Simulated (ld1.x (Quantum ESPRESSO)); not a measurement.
**Cu: excitation energies, all-electron against TM**

* Element: copper (Cu)
* Generator: ld1.x (Quantum ESPRESSO) 7.5
* Type: norm-conserving Troullier–Martins (Kleinman–Bylander form)
* Functional: PBE
* Relativity: scalar-relativistic
* Frozen core: [Ar]
* Valence charge: 11
* Reference configuration: 3d10 4s0.5 4p0 (charge +0.5)
* Partial waves: 4s (bound): rc 1.90 bohr; 4p (bound, empty): rc 2.35 bohr; 3d (bound): rc 1.20 bohr
* Local potential: the d channel
* Core correction: none

Energies are relative to the spin-unpolarised reference configuration 3d10 4s0.5 4p0; without spin polarisation the order of configurations can differ from experiment.

| valence configuration | charge | ΔE all-electron (eV) | error AE − PS (meV) |
| --- | --- | --- | --- |
| 3d10 4s1 4p0 | 0 | -3.162 | +0.8 |
| 3d10 4s0 4p0 | +1 | 4.986 | +1.6 |
| 3d9 4s0 4p0 | +2 | 26.318 | +5.3 |
| 3d10 4s0 4p1 | 0 | 0.974 | +0.2 |
| 3d8 4s0 4p0 | +3 | 65.338 | -267 |
| 3d9 4s1 4p1 | 0 | 3.648 | -116 |
| 3d7 4s0 4p0 | +4 | 125.047 | -1149 |

Levels in the configuration 3d9 4s0 4p0:

```json
{"level": "3d", "all-electron (eV)": "-29.628", "pseudo (eV)": "-29.705"}
```

Note: ghost states, extra bound levels that the all-electron valence spectrum of the same l lacks: s at -346.4 eV, p at -142.2 eV. A true bound ghost makes a file unfit for plane-wave use.

Time and hardware: the run behind this took 2 s (wall time) on one thread (processor not recorded).
